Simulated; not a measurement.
**Nudged elastic band run: ClFH₇O₄PW**

The input (input.yaml):

```yaml
crystal:
  periodic: [false, false, false]
  atoms:
    - { symbol: W, position_ang: [0.455077, -0.48358, -0.499217] }
    - { symbol: Cl, position_ang: [1.788453, -1.228932, 1.376867] }
    - { symbol: O, position_ang: [1.330788, -1.929871, -1.372076] }
    - { symbol: H, position_ang: [1.947218, -2.494461, -0.864092] }
    - { symbol: O, position_ang: [1.645913, 0.914162, -0.8515] }
    - { symbol: H, position_ang: [1.748502, 1.74679, -0.305408] }
    - { symbol: F, position_ang: [-0.287723, 0.805808, 0.743184] }
    - { symbol: O, position_ang: [-1.031548, -1.502276, 0.160335] }
    - { symbol: H, position_ang: [-1.566855, -1.16664, 0.903854] }
    - { symbol: O, position_ang: [-0.508871, -0.138111, -2.09943] }
    - { symbol: H, position_ang: [-1.245412, -0.7179, -2.377938] }
    - { symbol: P, position_ang: [1.700795, 3.004772, 1.547875] }
    - { symbol: H, position_ang: [0.486762, 3.708294, 1.876713] }
    - { symbol: H, position_ang: [2.581491, 3.968754, 2.164209] }
    - { symbol: H, position_ang: [1.659711, 2.113293, 2.666621] }
basis:
  gaussian: { orbitals: def2-SVP }
hamiltonian:
  xc: pbe
neb:
  order_check: false
  images: 7
  f_tol: 0.05
  max_iterations: 53
  final_atoms:
    - { symbol: W, position_ang: [0.48521501, 0.24396254, -0.23468615] }
    - { symbol: Cl, position_ang: [0.1991876, -1.69316694, 3.42875886] }
    - { symbol: O, position_ang: [1.93985374, -0.92534233, -0.61255534] }
    - { symbol: H, position_ang: [2.86597457, -0.73172031, -0.87039351] }
    - { symbol: O, position_ang: [-0.63810469, 1.8209191, -0.25927608] }
    - { symbol: H, position_ang: [-0.7763528, 2.24467969, 0.61245895] }
    - { symbol: F, position_ang: [0.46149207, 0.67878409, 1.71547323] }
    - { symbol: O, position_ang: [-0.50979805, -1.22073674, 0.40174134] }
    - { symbol: H, position_ang: [-0.42749698, -1.65680675, 1.29124551] }
    - { symbol: O, position_ang: [0.12790743, 0.39908164, -2.08507277] }
    - { symbol: H, position_ang: [-0.47888107, 1.12168762, -2.34842481] }
    - { symbol: P, position_ang: [2.55131904, 1.77822195, 0.12531244] }
    - { symbol: H, position_ang: [2.6852835, 2.03260789, -1.29633723] }
    - { symbol: H, position_ang: [1.82910528, 3.00820466, 0.32041455] }
    - { symbol: H, position_ang: [0.38959635, -0.50027411, 2.88133802] }
  initial_path:
    images:
      - { positions_ang: [[0.455077, -0.48358, -0.499217], [1.788453, -1.228932, 1.376867], [1.330788, -1.929871, -1.372076], [1.947218, -2.494461, -0.864092], [1.645913, 0.914162, -0.8515], [1.748502, 1.74679, -0.305408], [-0.287723, 0.805808, 0.743184], [-1.031548, -1.502276, 0.160335], [-1.566855, -1.16664, 0.903854], [-0.508871, -0.138111, -2.09943], [-1.245412, -0.7179, -2.377938], [1.700795, 3.004772, 1.547875], [0.486762, 3.708294, 1.876713], [2.581491, 3.968754, 2.164209], [1.659711, 2.113293, 2.666621]] }
      - { positions_ang: [[0.3242453, -0.33136187, -0.36960227], [1.33215467, -0.86781871, 1.7220439], [1.45852398, -1.50102629, -1.02694197], [1.9621492, -2.17355684, -0.64314973], [1.30217802, 1.19418049, -0.65051539], [1.23569333, 1.92350616, -0.42035907], [-0.68819827, 0.71668449, 0.56476888], [-0.87552916, -1.57261974, 0.14176259], [-1.19531384, -1.41334637, 0.91971594], [-0.4042931, -0.08823125, -2.0544669], [-0.7931205, -0.3540301, -2.35512647], [1.78622631, 2.67461116, 1.3629352], [1.10280475, 3.00673985, 1.79985612], [2.61264196, 3.52616391, 1.53887002], [1.54413835, 1.86020712, 2.54020616]] }
      - { positions_ang: [[0.19341361, -0.17914375, -0.23998755], [0.87585633, -0.50670542, 2.0672208], [1.58625996, -1.07218159, -0.68180794], [1.9770804, -1.85265268, -0.42220746], [0.95844305, 1.47419898, -0.44953078], [0.72288466, 2.10022233, -0.53531014], [-1.08867354, 0.62756099, 0.38635376], [-0.71951033, -1.64296348, 0.12319019], [-0.82377268, -1.66005275, 0.93557787], [-0.29971519, -0.03835151, -2.0095038], [-0.340829, 0.00983981, -2.33231495], [1.87165762, 2.34445032, 1.17799539], [1.71884749, 2.30518569, 1.72299924], [2.64379292, 3.08357381, 0.91353104], [1.4285657, 1.60712125, 2.41379133]] }
      - { positions_ang: [[0.06258191, -0.02692562, -0.11037282], [0.419558, -0.14559213, 2.4123977], [1.71399594, -0.64333688, -0.33667392], [1.99201159, -1.53174852, -0.20126518], [0.61470807, 1.75421747, -0.24854617], [0.210076, 2.27693849, -0.65026121], [-1.48914882, 0.53843748, 0.20793864], [-0.56349149, -1.71330722, 0.10461778], [-0.45223152, -1.90675912, 0.95143981], [-0.19513729, 0.01152824, -1.96454069], [0.11146251, 0.37370971, -2.30950342], [1.95708893, 2.01428948, 0.99305559], [2.33489024, 1.60363154, 1.64614236], [2.67494389, 2.64098372, 0.28819206], [1.31299305, 1.35403537, 2.28737649]] }
      - { positions_ang: [[-0.06824978, 0.1252925, 0.01924191], [-0.03674034, 0.21552116, 2.7575746], [1.84173193, -0.21449218, 0.00846011], [2.00694279, -1.21084436, 0.01967709], [0.27097309, 2.03423596, -0.04756156], [-0.30273267, 2.45365465, -0.76521229], [-1.88962409, 0.44931398, 0.02952352], [-0.40747266, -1.78365096, 0.08604538], [-0.08069036, -2.1534655, 0.96730175], [-0.09055939, 0.06140798, -1.91957759], [0.56375401, 0.73757962, -2.2866919], [2.04252023, 1.68412863, 0.80811578], [2.95093299, 0.90207739, 1.56928547], [2.70609485, 2.19839362, -0.33714692], [1.1974204, 1.10094949, 2.16096166]] }
      - { positions_ang: [[0.07011642, 0.15496001, -0.04424011], [0.02224165, -0.26165087, 2.92537067], [1.86626238, -0.39220472, -0.14679375], [2.22170074, -1.09106334, -0.20284056], [0.04370365, 1.98090675, -0.10049019], [-0.4211377, 2.40141091, -0.42079448], [-1.30184505, 0.50668151, 0.45101094], [-0.43305401, -1.6429224, 0.16496937], [-0.16739201, -2.02930081, 1.04828769], [-0.03594268, 0.1458264, -1.96095139], [0.30309524, 0.83360662, -2.30212513], [2.16971993, 1.70765196, 0.63741495], [2.88452062, 1.18471002, 0.8528798], [2.48684746, 2.40084638, -0.17275655], [0.99546438, 0.70064359, 2.34105575]] }
      - { positions_ang: [[0.20848261, 0.18462752, -0.10772212], [0.08122363, -0.73882289, 3.09316673], [1.89079283, -0.56991725, -0.30204762], [2.43645868, -0.97128233, -0.42535821], [-0.1835658, 1.92757753, -0.15341882], [-0.53954273, 2.34916717, -0.07637667], [-0.71406601, 0.56404903, 0.87249837], [-0.45863536, -1.50219385, 0.24389336], [-0.25409367, -1.90513612, 1.12927363], [0.01867402, 0.23024481, -2.00232518], [0.04243647, 0.92963362, -2.31755835], [2.29691964, 1.73117529, 0.46671411], [2.81810824, 1.46734264, 0.13647412], [2.26760006, 2.60329914, -0.00836619], [0.79350837, 0.30033769, 2.52114984]] }
      - { positions_ang: [[0.34684881, 0.21429503, -0.17120413], [0.14020561, -1.21599491, 3.26096279], [1.91532329, -0.74762979, -0.45730148], [2.65121663, -0.85150132, -0.64787586], [-0.41083524, 1.87424832, -0.20634745], [-0.65794776, 2.29692343, 0.26804114], [-0.12628697, 0.62141656, 1.2939858], [-0.4842167, -1.3614653, 0.32281735], [-0.34079532, -1.78097144, 1.21025957], [0.07329072, 0.31466323, -2.04369897], [-0.2182223, 1.02566062, -2.33299158], [2.42411934, 1.75469862, 0.29601327], [2.75169587, 1.74997527, -0.57993155], [2.04835267, 2.8057519, 0.15602418], [0.59155236, -0.09996821, 2.70124393]] }
      - { positions_ang: [[0.48521501, 0.24396254, -0.23468615], [0.1991876, -1.69316694, 3.42875886], [1.93985374, -0.92534233, -0.61255534], [2.86597457, -0.73172031, -0.87039351], [-0.63810469, 1.8209191, -0.25927608], [-0.7763528, 2.24467969, 0.61245895], [0.46149207, 0.67878409, 1.71547323], [-0.50979805, -1.22073674, 0.40174134], [-0.42749698, -1.65680675, 1.29124551], [0.12790743, 0.39908164, -2.08507277], [-0.47888107, 1.12168762, -2.34842481], [2.55131904, 1.77822195, 0.12531244], [2.6852835, 2.03260789, -1.29633723], [1.82910528, 3.00820466, 0.32041455], [0.38959635, -0.50027411, 2.88133802]] }
```

Command:

```bash
$ dft run input.yaml --threads 4 --pin off --max-ram 5120MiB --backend cpu --events-out ev --progress --plain --runs-dir out
```

Output, in part (warnings, iteration lines):

```
WARN: NEB end point (image 0): max|allowed force component| = 1.999e-1 eV/Å (the criterion of neb.relax_end_points is 1.000e-2). That is over neb.f_tol: it is no minimum, so the barrier can be far off. Relax it first
WARN: NEB end point (image 8): max|allowed force component| = 1.920e-1 eV/Å (the criterion of neb.relax_end_points is 1.000e-2). That is over neb.f_tol: it is no minimum, so the barrier can be far off. Relax it first
NEB iter   1: max|band force component| = 6.238e2 eV/Å  barrier→ = 145.8244 eV  barrier← = 144.8687 eV  Δτ_max = 0.2000 Å  (543 SCF iters)
NEB iter   2: max|band force component| = 7.561e1 eV/Å  barrier→ = 32.0664 eV  barrier← = 31.1107 eV  Δτ_max = 0.2000 Å  (361 SCF iters)
NEB iter   3: max|band force component| = 6.531e1 eV/Å  barrier→ = 19.3748 eV  barrier← = 18.4191 eV  Δτ_max = 0.2000 Å  (353 SCF iters)
NEB iter   4: max|band force component| = 4.096e1 eV/Å  barrier→ = 11.2594 eV  barrier← = 10.3037 eV  Δτ_max = 0.1904 Å  (342 SCF iters)
NEB iter   5: max|band force component| = 2.255e1 eV/Å  barrier→ = 6.1764 eV  barrier← = 5.2207 eV  Δτ_max = 0.2000 Å  (341 SCF iters)
NEB iter   6: max|band force component| = 1.380e1 eV/Å  barrier→ = 3.7997 eV  barrier← = 2.8440 eV  Δτ_max = 0.2000 Å  (338 SCF iters)
NEB iter   7: max|band force component| = 3.928e0 eV/Å  barrier→ = 3.5200 eV  barrier← = 2.5643 eV  Δτ_max = 0.2000 Å  (278 SCF iters)
NEB iter   8: max|band force component| = 9.816e0 eV/Å  barrier→ = 4.3380 eV  barrier← = 3.3823 eV  Δτ_max = 0.1012 Å  (276 SCF iters)
NEB iter   9: max|band force component| = 4.113e0 eV/Å  barrier→ = 2.6649 eV  barrier← = 1.7092 eV  Δτ_max = 0.2000 Å  (266 SCF iters)
NEB iter  10: max|band force component| = 5.241e0 eV/Å  barrier→ = 2.3153 eV  barrier← = 1.3596 eV  Δτ_max = 0.1003 Å  (271 SCF iters)
NEB iter  11: max|band force component| = 1.454e0 eV/Å  barrier→ = 2.3224 eV  barrier← = 1.3667 eV  Δτ_max = 0.2000 Å  (252 SCF iters)
NEB iter  12: max|band force component| = 1.288e0 eV/Å  barrier→ = 2.1278 eV  barrier← = 1.1721 eV  Δτ_max = 0.2000 Å  (261 SCF iters)
NEB iter  13: max|band force component| = 6.416e-1 eV/Å  barrier→ = 1.9564 eV  barrier← = 1.0007 eV  Δτ_max = 0.2000 Å  (253 SCF iters)
NEB iter  14: max|band force component| = 8.068e-1 eV/Å  barrier→ = 1.8099 eV  barrier← = 0.8542 eV  Δτ_max = 0.1004 Å  (265 SCF iters)
NEB iter  15: max|band force component| = 3.158e-1 eV/Å  barrier→ = 1.7267 eV  barrier← = 0.7710 eV  CI = image 5  Δτ_max = 0.2000 Å  (254 SCF iters)
NEB iter  16: max|band force component| = 7.981e-1 eV/Å  barrier→ = 1.6709 eV  barrier← = 0.7152 eV  CI = image 5  Δτ_max = 0.1000 Å  (259 SCF iters)
NEB iter  17: max|band force component| = 3.826e-1 eV/Å  barrier→ = 1.6592 eV  barrier← = 0.7035 eV  CI = image 5  Δτ_max = 0.2000 Å  (237 SCF iters)
NEB iter  18: max|band force component| = 9.924e-1 eV/Å  barrier→ = 1.6571 eV  barrier← = 0.7014 eV  CI = image 5  Δτ_max = 0.1004 Å  (257 SCF iters)
NEB iter  19: max|band force component| = 6.190e-1 eV/Å  barrier→ = 1.6708 eV  barrier← = 0.7151 eV  CI = image 5  Δτ_max = 0.2000 Å  (245 SCF iters)
NEB iter  20: max|band force component| = 7.668e-1 eV/Å  barrier→ = 1.7010 eV  barrier← = 0.7452 eV  CI = image 5  Δτ_max = 0.2000 Å  (254 SCF iters)
NEB iter  21: max|band force component| = 8.525e-1 eV/Å  barrier→ = 1.6897 eV  barrier← = 0.7340 eV  CI = image 5  Δτ_max = 0.2000 Å  (253 SCF iters)
NEB iter  22: max|band force component| = 9.186e-1 eV/Å  barrier→ = 1.6387 eV  barrier← = 0.6830 eV  CI = image 5  Δτ_max = 0.2000 Å  (257 SCF iters)
NEB iter  23: max|band force component| = 9.628e-1 eV/Å  barrier→ = 1.5589 eV  barrier← = 0.6032 eV  CI = image 5  Δτ_max = 0.2000 Å  (249 SCF iters)
NEB iter  24: max|band force component| = 1.130e0 eV/Å  barrier→ = 1.4890 eV  barrier← = 0.5333 eV  CI = image 5  Δτ_max = 0.1991 Å  (254 SCF iters)
NEB iter  25: max|band force component| = 1.443e0 eV/Å  barrier→ = 1.4792 eV  barrier← = 0.5235 eV  CI = image 5  Δτ_max = 0.2000 Å  (254 SCF iters)
NEB iter  26: max|band force component| = 2.055e0 eV/Å  barrier→ = 1.5815 eV  barrier← = 0.6258 eV  CI = image 5  Δτ_max = 0.1981 Å  (252 SCF iters)
NEB iter  27: max|band force component| = 2.421e0 eV/Å  barrier→ = 1.6731 eV  barrier← = 0.7174 eV  CI = image 5  Δτ_max = 0.2000 Å  (259 SCF iters)
NEB iter  28: max|band force component| = 2.642e0 eV/Å  barrier→ = 1.7286 eV  barrier← = 0.7729 eV  CI = image 5  Δτ_max = 0.1989 Å  (256 SCF iters)
NEB iter  29: max|band force component| = 3.009e0 eV/Å  barrier→ = 1.8521 eV  barrier← = 0.8964 eV  CI = image 5  Δτ_max = 0.2000 Å  (256 SCF iters)
NEB iter  30: max|band force component| = 3.559e0 eV/Å  barrier→ = 2.0991 eV  barrier← = 1.1434 eV  CI = image 5  Δτ_max = 0.2000 Å  (257 SCF iters)
NEB iter  31: max|band force component| = 4.075e0 eV/Å  barrier→ = 2.3978 eV  barrier← = 1.4421 eV  CI = image 5  Δτ_max = 0.1961 Å  (257 SCF iters)
NEB iter  32: max|band force component| = 4.538e0 eV/Å  barrier→ = 2.9115 eV  barrier← = 1.9558 eV  CI = image 5  Δτ_max = 0.2000 Å  (249 SCF iters)
NEB iter  33: max|band force component| = 4.756e0 eV/Å  barrier→ = 3.5278 eV  barrier← = 2.5721 eV  CI = image 5  Δτ_max = 0.2000 Å  (255 SCF iters)
NEB iter  34: max|band force component| = 4.834e0 eV/Å  barrier→ = 4.1104 eV  barrier← = 3.1547 eV  CI = image 5  Δτ_max = 0.2000 Å  (258 SCF iters)
NEB iter  35: max|band force component| = 4.461e0 eV/Å  barrier→ = 4.4811 eV  barrier← = 3.5254 eV  CI = image 5  Δτ_max = 0.2000 Å  (260 SCF iters)
NEB iter  36: max|band force component| = 4.481e0 eV/Å  barrier→ = 4.5309 eV  barrier← = 3.5752 eV  CI = image 5  Δτ_max = 0.2000 Å  (263 SCF iters)
NEB iter  37: max|band force component| = 4.575e0 eV/Å  barrier→ = 4.3719 eV  barrier← = 3.4162 eV  CI = image 5  Δτ_max = 0.2000 Å  (276 SCF iters)
NEB iter  38: max|band force component| = 4.895e0 eV/Å  barrier→ = 4.3957 eV  barrier← = 3.4400 eV  CI = image 5  Δτ_max = 0.2000 Å  (265 SCF iters)
NEB iter  39: max|band force component| = 4.974e0 eV/Å  barrier→ = 4.3386 eV  barrier← = 3.3828 eV  CI = image 5  Δτ_max = 0.2000 Å  (261 SCF iters)
NEB iter  40: max|band force component| = 4.779e0 eV/Å  barrier→ = 3.9872 eV  barrier← = 3.0315 eV  CI = image 5  Δτ_max = 0.2000 Å  (262 SCF iters)
NEB iter  41: max|band force component| = 2.899e0 eV/Å  barrier→ = 2.8837 eV  barrier← = 1.9280 eV  CI = image 5  Δτ_max = 0.2000 Å  (259 SCF iters)
NEB iter  42: max|band force component| = 2.468e0 eV/Å  barrier→ = 2.6451 eV  barrier← = 1.6894 eV  CI = image 5  Δτ_max = 0.2000 Å  (268 SCF iters)
NEB iter  43: max|band force component| = 2.150e0 eV/Å  barrier→ = 2.4603 eV  barrier← = 1.5046 eV  CI = image 5  Δτ_max = 0.2000 Å  (267 SCF iters)
NEB iter  44: max|band force component| = 2.082e0 eV/Å  barrier→ = 2.2715 eV  barrier← = 1.3158 eV  CI = image 5  Δτ_max = 0.2000 Å  (267 SCF iters)
NEB iter  45: max|band force component| = 2.436e0 eV/Å  barrier→ = 2.4360 eV  barrier← = 1.4803 eV  CI = image 3  Δτ_max = 0.2000 Å  (268 SCF iters)
NEB iter  46: max|band force component| = 2.242e0 eV/Å  barrier→ = 2.0522 eV  barrier← = 1.0965 eV  CI = image 3  Δτ_max = 0.1994 Å  (261 SCF iters)
NEB iter  47: max|band force component| = 1.895e0 eV/Å  barrier→ = 2.2918 eV  barrier← = 1.3361 eV  CI = image 5  Δτ_max = 0.2000 Å  (259 SCF iters)
NEB iter  48: max|band force component| = 2.666e0 eV/Å  barrier→ = 2.2177 eV  barrier← = 1.2620 eV  CI = image 3  Δτ_max = 0.2000 Å  (264 SCF iters)
NEB iter  49: max|band force component| = 2.393e0 eV/Å  barrier→ = 2.3160 eV  barrier← = 1.3603 eV  CI = image 5  Δτ_max = 0.2000 Å  (259 SCF iters)
NEB iter  50: max|band force component| = 2.638e0 eV/Å  barrier→ = 1.8853 eV  barrier← = 0.9296 eV  CI = image 3  Δτ_max = 0.2000 Å  (261 SCF iters)
NEB iter  51: max|band force component| = 2.156e0 eV/Å  barrier→ = 2.1980 eV  barrier← = 1.2422 eV  CI = image 5  Δτ_max = 0.2000 Å  (265 SCF iters)
NEB iter  52: max|band force component| = 2.362e0 eV/Å  barrier→ = 1.7322 eV  barrier← = 0.7765 eV  CI = image 5  Δτ_max = 0.2000 Å  (274 SCF iters)
NEB iter  53: max|band force component| = 3.164e0 eV/Å  barrier→ = 1.7187 eV  barrier← = 0.7630 eV  CI = image 3  Δτ_max = 0.1993 Å  (268 SCF iters)
Error: NEB band did not converge after 53 iterations: max|band force component| = 3.16e0 eV/Å (threshold 5.0e-2); raise `neb.max_iterations` in a new run, which can start from the last band evaluated (`neb.initial_path`, with `crystal.atoms` and `neb.final_atoms` set to its first and last images), …
```

It did not converge within its limit. The band didn't meet its force threshold, so its energies are provisional: the largest band force was still 3.16 eV/Å, and over the last iterations the top moved between 1.72 and 2.20 eV. Neighbouring images lie up to 5.1 Å apart, so the band is torn or far too coarse. The end points aren't both relaxed to the band's threshold either. Inner images lie below an end point, which means an intermediate or an end that isn't the lowest structure nearby. The orbitals stay closed-shell, which can raise the energy where a bond breaks towards radicals; this wasn't checked here.

Final band (atoms are numbered from 1 in the order of the input):

```
image  path coordinate (Å)  energy (eV)  W1–Cl2 (Å)  P12–H15 (Å)  W1–P12 (Å)
    0                 0.00         0.00        2.42         1.43        4.23
    1                 3.55         0.04        2.45         1.43        4.36
    2                 7.09         0.28        2.41         1.44        5.07
    3                10.64         1.72        3.71         1.43        4.41
    4                14.57         0.89        4.40         1.43        2.66
    5                18.57         1.27        4.21         3.84        2.48
    6                23.67         1.05        4.13         3.42        2.65
    7                28.75         1.17        4.25         2.11        2.60
    8                33.83         0.96        4.15         4.18        2.60
```

Time of the run: 20 min on 4 threads of Arm Neoverse V2, with other jobs on the host, peak memory 0.32 GiB.
